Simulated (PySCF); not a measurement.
Method: B3LYP-D3(BJ)/def2-TZVP // PBE-D3(BJ)/def2-SVP in PySCF 2.14.0. Gas-phase values, no solvent. One relaxed conformer stands for a flexible species; it need not be the lowest. B3LYP has the VWN-RPA correlation part, as in Gaussian. 

Reference species: [Hf(NH2)2(N(CH3)2)2] (neutral, multiplicity 1).

- mean distance from the central atom to its bonded neighbours = 2.367 Å
- HOMO = -5.72 eV

Changed species: [Hf(NH2)(N(CH3)2)3] (3 of 4 NH2 replaced by N(CH3)2; the reference has 2 of 4 NH2 replaced by N(CH3)2).

Problem. Predict the effect on the mean distance from the central atom to its bonded neighbours and HOMO.

Solution. the mean distance from the central atom to its bonded neighbours rises by 0.100 Å, to 2.467 Å; the HOMO increases by 0.07 eV, to -5.65 eV.
